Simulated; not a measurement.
**Molecular dynamics of C₂H₉NOSi**

Input file:

```yaml
crystal:
  periodic: [false, false, false]
  atoms:
    - { symbol: Si, position_ang: [-0.4162, -0.22, 0.237] }
    - { symbol: "N", position_ang: [1.3123, 0.4581, 1.2665] }
    - { symbol: O, position_ang: [-0.783, -0.5483, 1.7304] }
    - { symbol: H, position_ang: [0.3608, -0.0674, 2.0539] }
    - { symbol: C, position_ang: [-1.1557, 1.2798, -0.6577] }
    - { symbol: C, position_ang: [0.1539, -1.5614, -0.9745] }
    - { symbol: H, position_ang: [2.1951, -0.0208, 1.1756] }
    - { symbol: H, position_ang: [1.4796, 1.449, 1.3512] }
    - { symbol: H, position_ang: [-0.4461, 1.7401, -1.3384] }
    - { symbol: H, position_ang: [-2.0286, 0.9955, -1.2387] }
    - { symbol: H, position_ang: [-1.4692, 2.0317, 0.0591] }
    - { symbol: H, position_ang: [-0.6998, -2.0804, -1.4012] }
    - { symbol: H, position_ang: [0.7336, -1.1538, -1.7964] }
    - { symbol: H, position_ang: [0.7634, -2.302, -0.467] }
magnetization:
  spin_polarized: true
basis:
  gaussian: { orbitals: STO-3G }
hamiltonian:
  xc: pbe0
md:
  timestep: 0.5
  n_steps: 150
  ensemble: nve
  temperature: 100.0
  initial_velocities: maxwell_boltzmann
  seed: 561820
```

Launched with:

```bash
$ dft run input.yaml --threads 1 --pin off --max-ram 2048MiB --backend cpu --events-out ev --progress --plain --runs-dir out
```

It starts from a rough guess of a transition structure, not a stationary point.

Output, in part (one step line in 6, the closing report, with atoms numbered from 0):

```
md step     0: t =     0.00 fs  T =   100.0 K  F+E_penalty+E_count = -13460.21994804 eV  E_kin = 0.155112 eV  conserved = -13460.06483604 eV  (26 SCF iters)
md step     6: t =     3.00 fs  T =   231.1 K  F+E_penalty+E_count = -13460.42519158 eV  E_kin = 0.358414 eV  conserved = -13460.06677735 eV  (29 SCF iters)
md step    12: t =     6.00 fs  T =   331.1 K  F+E_penalty+E_count = -13460.58019218 eV  E_kin = 0.513571 eV  conserved = -13460.06662150 eV  (27 SCF iters)
md step    18: t =     9.00 fs  T =   594.2 K  F+E_penalty+E_count = -13460.99002492 eV  E_kin = 0.921645 eV  conserved = -13460.06838007 eV  (26 SCF iters)
md step    24: t =    12.00 fs  T =   721.3 K  F+E_penalty+E_count = -13461.18542717 eV  E_kin = 1.118883 eV  conserved = -13460.06654410 eV  (28 SCF iters)
md step    30: t =    15.00 fs  T =   937.6 K  F+E_penalty+E_count = -13461.52439716 eV  E_kin = 1.454277 eV  conserved = -13460.07011989 eV  (28 SCF iters)
md step    36: t =    18.00 fs  T =   975.8 K  F+E_penalty+E_count = -13461.58373643 eV  E_kin = 1.513584 eV  conserved = -13460.07015209 eV  (26 SCF iters)
md step    42: t =    21.00 fs  T =   803.6 K  F+E_penalty+E_count = -13461.31327325 eV  E_kin = 1.246457 eV  conserved = -13460.06681641 eV  (29 SCF iters)
md step    48: t =    24.00 fs  T =   752.5 K  F+E_penalty+E_count = -13461.23590050 eV  E_kin = 1.167244 eV  conserved = -13460.06865676 eV  (27 SCF iters)
md step    54: t =    27.00 fs  T =   963.6 K  F+E_penalty+E_count = -13461.56492320 eV  E_kin = 1.494672 eV  conserved = -13460.07025135 eV  (25 SCF iters)
md step    60: t =    30.00 fs  T =  1205.4 K  F+E_penalty+E_count = -13461.93755679 eV  E_kin = 1.869796 eV  conserved = -13460.06776071 eV  (28 SCF iters)
md step    66: t =    33.00 fs  T =  1355.3 K  F+E_penalty+E_count = -13462.17265464 eV  E_kin = 2.102297 eV  conserved = -13460.07035753 eV  (25 SCF iters)
md step    72: t =    36.00 fs  T =  1261.8 K  F+E_penalty+E_count = -13462.02868157 eV  E_kin = 1.957193 eV  conserved = -13460.07148867 eV  (26 SCF iters)
md step    78: t =    39.00 fs  T =   993.3 K  F+E_penalty+E_count = -13461.60758196 eV  E_kin = 1.540713 eV  conserved = -13460.06686882 eV  (27 SCF iters)
md step    84: t =    42.00 fs  T =   852.9 K  F+E_penalty+E_count = -13461.39183559 eV  E_kin = 1.323006 eV  conserved = -13460.06882935 eV  (27 SCF iters)
md step    90: t =    45.00 fs  T =   801.0 K  F+E_penalty+E_count = -13461.31373997 eV  E_kin = 1.242404 eV  conserved = -13460.07133579 eV  (26 SCF iters)
md step    96: t =    48.00 fs  T =   708.9 K  F+E_penalty+E_count = -13461.16711228 eV  E_kin = 1.099599 eV  conserved = -13460.06751348 eV  (26 SCF iters)
md step   102: t =    51.00 fs  T =   743.7 K  F+E_penalty+E_count = -13461.22105135 eV  E_kin = 1.153587 eV  conserved = -13460.06746480 eV  (27 SCF iters)
md step   108: t =    54.00 fs  T =   867.3 K  F+E_penalty+E_count = -13461.41634426 eV  E_kin = 1.345215 eV  conserved = -13460.07112908 eV  (26 SCF iters)
md step   114: t =    57.00 fs  T =   792.2 K  F+E_penalty+E_count = -13461.29752977 eV  E_kin = 1.228855 eV  conserved = -13460.06867473 eV  (27 SCF iters)
md step   120: t =    60.00 fs  T =   580.9 K  F+E_penalty+E_count = -13460.96760384 eV  E_kin = 0.901049 eV  conserved = -13460.06655482 eV  (28 SCF iters)
md step   126: t =    63.00 fs  T =   510.0 K  F+E_penalty+E_count = -13460.86152938 eV  E_kin = 0.791080 eV  conserved = -13460.07044900 eV  (27 SCF iters)
md step   132: t =    66.00 fs  T =   512.6 K  F+E_penalty+E_count = -13460.86310468 eV  E_kin = 0.795081 eV  conserved = -13460.06802330 eV  (27 SCF iters)
md step   138: t =    69.00 fs  T =   650.8 K  F+E_penalty+E_count = -13461.07509558 eV  E_kin = 1.009401 eV  conserved = -13460.06569476 eV  (27 SCF iters)
md step   144: t =    72.00 fs  T =   922.9 K  F+E_penalty+E_count = -13461.50327993 eV  E_kin = 1.431475 eV  conserved = -13460.07180469 eV  (27 SCF iters)
md step   150: t =    75.00 fs  T =   936.2 K  F+E_penalty+E_count = -13461.52017140 eV  E_kin = 1.452193 eV  conserved = -13460.06797877 eV  (24 SCF iters)
Total energy: -13461.52019165 eV, -494.7017424970 hartree
Atom 0 at    -0.167128    -0.121716     0.443874 Å, force     3.567870     1.684219    -2.334096 eV/Å
Atom 1 at     1.526114     0.704102     0.762559 Å, force    -2.840081    -0.801439     1.430424 eV/Å
Atom 2 at    -1.257588    -0.864380     1.396605 Å, force    -1.569014     1.112499     5.697199 eV/Å
Atom 3 at    -1.402213    -0.201850     2.258243 Å, force     0.190224    -2.097478    -2.541006 eV/Å
Atom 4 at    -1.116114     1.239720    -0.372015 Å, force    -1.626930     0.296163    -0.819177 eV/Å
Atom 5 at     0.109310    -1.557402    -0.692415 Å, force    -1.248058    -0.917432    -1.056310 eV/Å
Atom 6 at     2.228935    -0.032409     0.589089 Å, force     0.698621    -0.986353    -0.031245 eV/Å
Atom 7 at     1.585588     1.225254    -0.125749 Å, force     0.145545     0.827813    -0.974638 eV/Å
Atom 8 at    -0.860955     1.366442    -1.434258 Å, force     0.490282     0.407667     0.377946 eV/Å
Atom 9 at    -2.189959     0.949513    -0.438870 Å, force     0.622229     0.147501     0.419956 eV/Å
Atom 10 at    -1.085673     2.198054     0.174082 Å, force     0.220628    -0.258631    -0.445783 eV/Å
Atom 11 at    -0.887382    -2.053533    -0.840170 Å, force     0.964557     0.245669     0.379277 eV/Å
Atom 12 at     0.377640    -1.246225    -1.709813 Å, force     0.549630    -0.112653     0.220352 eV/Å
Atom 13 at     0.804332    -2.323379    -0.303063 Å, force    -0.165505     0.452455    -0.322900 eV/Å
Dipole moment:    -0.004203     0.010089    -0.099078 e Å
```

All steps were run. The conserved energy stayed within 0.62 meV per atom of its start (net change -0.22 meV per atom), so the integration is sound. The kinetic energy rose, since the run started high on the potential surface and went downhill. A run of 0.075 ps of so small a system gives no equilibrium averages. The orbitals were unrestricted but ended closed-shell. Limits of this set-up: minimal basis.

The planned step would form N2–H4 and break Si1–N2, O3–H4. These pairs go: N2–H4 1.34 → 3.41 Å, Si1–N2 2.12 → 1.91 Å, O3–H4 1.28 → 1.10 Å. In the last frame they stand as before the step (other bonds may differ from the relaxed reactants and products). It ends as one piece, C2H9NOSi. Pairs count as bonded within 1.25 times the sum of covalent radii (0.12 Å more for H–H).

Last frame:

```xyz
14
Properties=species:S:1:pos:R:3
Si -0.167 -0.122 0.444
N 1.526 0.704 0.763
O -1.258 -0.864 1.397
H -1.402 -0.202 2.258
C -1.116 1.240 -0.372
C 0.109 -1.557 -0.692
H 2.229 -0.032 0.589
H 1.586 1.225 -0.126
H -0.861 1.366 -1.434
H -2.190 0.950 -0.439
H -1.086 2.198 0.174
H -0.887 -2.054 -0.840
H 0.378 -1.246 -1.710
H 0.804 -2.323 -0.303
```

The run took 11 min on 1 thread of Arm Neoverse V1 (shared host), peak memory 0.14 GiB.
